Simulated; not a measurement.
The numbers below are computed, except where a source is named.
Species: Ra XXVIII. Configuration: [Kr] 4d10 4f14 5s1.

Level of theory: scalar-relativistic Kohn-Sham, r2SCAN, spin-polarised, spherical densities, finite nucleus; open shells are filled with parallel spins first (spin-orbit coupling, left out, can overturn this in heavy ions); meta-GGA in the generalised Kohn-Sham scheme; Fermi nuclear charge, rms radius 5.7211 fm (a radial shooting solver on a logarithmic mesh with Libxc functionals).

Energy parts (eV):
| part | energy |
|---|---|
| total | -670830.57 |
| kinetic | 775841.21 |
| electron-nucleus | -1641829.98 |
| Hartree | 206300.81 |
| exchange-correlation | -11142.61 |

Orbitals (lengths in bohr, moments of r in powers of bohr; <r^-3> diverges for s and p1/2; r(max) is where P^2 peaks):
| orbital | occ. | eigenvalue (eV) | <r^2> | <1/r> | <r^-3> | r(max) |
|---|---|---|---|---|---|---|
| 1s up | 1 | -104989.0 | 0.0002963 | 113.5 | - | 0.008783 |
| 1s down | 1 | -104988.6 | 0.0002963 | 113.5 | - | 0.008783 |
| 2s up | 1 | -19926.06 | 0.004449 | 26.75 | - | 0.05163 |
| 2s down | 1 | -19925.86 | 0.004449 | 26.75 | - | 0.05163 |
| 2p up | 3 | -16910.36 | 0.003893 | 22.84 | 39460 | 0.04362 |
| 2p down | 3 | -16910.15 | 0.003893 | 22.84 | 39460 | 0.04362 |
| 3s up | 1 | -5488.193 | 0.02842 | 9.913 | - | 0.1457 |
| 3s down | 1 | -5487.960 | 0.02842 | 9.912 | - | 0.1457 |
| 3p up | 3 | -4636.905 | 0.03000 | 8.797 | 9455 | 0.1473 |
| 3p down | 3 | -4636.661 | 0.02999 | 8.797 | 9455 | 0.1473 |
| 3d up | 5 | -3846.299 | 0.02491 | 8.195 | 1090 | 0.1203 |
| 3d down | 5 | -3846.032 | 0.02491 | 8.195 | 1090 | 0.1203 |
| 4s up | 1 | -1871.144 | 0.1313 | 4.326 | - | 0.3247 |
| 4s down | 1 | -1870.487 | 0.1312 | 4.325 | - | 0.3248 |
| 4p up | 3 | -1588.935 | 0.1504 | 3.862 | 2468 | 0.3443 |
| 4p down | 3 | -1588.223 | 0.1502 | 3.864 | 2469 | 0.3443 |
| 4d up | 5 | -1286.172 | 0.1626 | 3.507 | 260.4 | 0.3471 |
| 4d down | 5 | -1285.296 | 0.1622 | 3.510 | 260.8 | 0.3471 |
| 4f up | 7 | -960.3725 | 0.1597 | 3.187 | 58.28 | 0.3032 |
| 4f down | 7 | -959.4178 | 0.1590 | 3.191 | 58.44 | 0.3032 |
| 5s up | 1 | -867.3509 | 0.4915 | 2.124 | - | 0.6536 |
| 5s down | 0 | -862.0102 | 0.4909 | 2.128 | - | 0.6525 |

The highest occupied level is 5s up at -867.35 eV. The electron density at the nucleus is 4.843e+06 e/bohr^3 (large components only). The spin density at the nucleus is 5782 e/bohr^3 (1s 25, 2s 10, 3s 7, 4s 5, 5s 5736). Summed over all electrons, <r^2> = 6.029 bohr^2, which gives a Langevin (diamagnetic) susceptibility term of -4.78 x 10^-6 cm^3/mol. The density falls to 0.001 e/bohr^3 at r = 1.35 bohr. Spin moment in Bohr magnetons: 1.

Time and hardware: the run behind this took 0.18 s (wall time) on one thread (processor not recorded).
